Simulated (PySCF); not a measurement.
## NQR parameters of Mo(CS)(CO)5, C6MoO5S

Geometry:
```json
{"atom": "Mo1", "x (Å)": "0.005", "y (Å)": "-0.004", "z (Å)": "-0.048"}
{"atom": "C2", "x (Å)": "-0.018", "y (Å)": "-0.015", "z (Å)": "1.954"}
{"atom": "S3", "x (Å)": "-0.041", "y (Å)": "-0.024", "z (Å)": "3.502"}
{"atom": "C4", "x (Å)": "0.021", "y (Å)": "0.010", "z (Å)": "-2.134"}
{"atom": "O5", "x (Å)": "0.028", "y (Å)": "0.019", "z (Å)": "-3.274"}
{"atom": "C6", "x (Å)": "2.060", "y (Å)": "-0.001", "z (Å)": "0.002"}
{"atom": "O7", "x (Å)": "3.200", "y (Å)": "0.000", "z (Å)": "0.052"}
{"atom": "C8", "x (Å)": "-2.051", "y (Å)": "-0.008", "z (Å)": "-0.040"}
{"atom": "O9", "x (Å)": "-3.191", "y (Å)": "-0.013", "z (Å)": "-0.015"}
{"atom": "C10", "x (Å)": "0.001", "y (Å)": "2.052", "z (Å)": "-0.004"}
{"atom": "O11", "x (Å)": "-0.002", "y (Å)": "3.191", "z (Å)": "0.044"}
{"atom": "C12", "x (Å)": "0.008", "y (Å)": "-2.060", "z (Å)": "-0.027"}
{"atom": "O13", "x (Å)": "0.010", "y (Å)": "-3.200", "z (Å)": "0.009"}
```

[PySCF 2.14.0: field gradients with picture change; PBE0/pcSseg-1 (x2c-TZVPall-2c with s functions decontracted on Mo, pcSseg-1 with s functions decontracted on S), 2c X2C, spin–orbit coupling included (SNSO), isolated molecule, Gaussian nuclear model, structure from PBE0-D3(BJ)/def2-SVP]

Quadrupole moments (barn): 95Mo -0.022, 33S -0.0678, 17O -0.02558. Density functionals give field gradients at transition metals only roughly, most of all for d10 centres.

**Question.** Give Vzz, the asymmetry η and eQq/h.

**Answer.** 
| nucleus | atoms | Vzz (au) | η | eQq/h (MHz) |
| --- | --- | --- | --- | --- |
| 95Mo | Mo1 | -0.407 | 0.00 | 2.10 |
| 33S | S3 | 0.179 | 0.00 | -2.86 |
| 17O | O5 | -0.341 | 0.00 | 2.05 |
| 17O | O7/O9/O11/O13 | -0.305 | 0.04 | 1.83 |

**Question.** What do the heavy atoms' gradients become without picture change?

**Answer.** 
```csv
atoms,with picture change,without
Mo1,-0.407,-0.418
```

Vzz in au. Without picture change the untransformed operator acts on decoupled orbitals, whose amplitude near the nucleus is too large.

The PySCF run behind this (13 atoms in its input) took 17 min (wall time) on one thread of Arm Neoverse V2, with a peak memory of 2.3 GiB. The host was shared with other jobs.
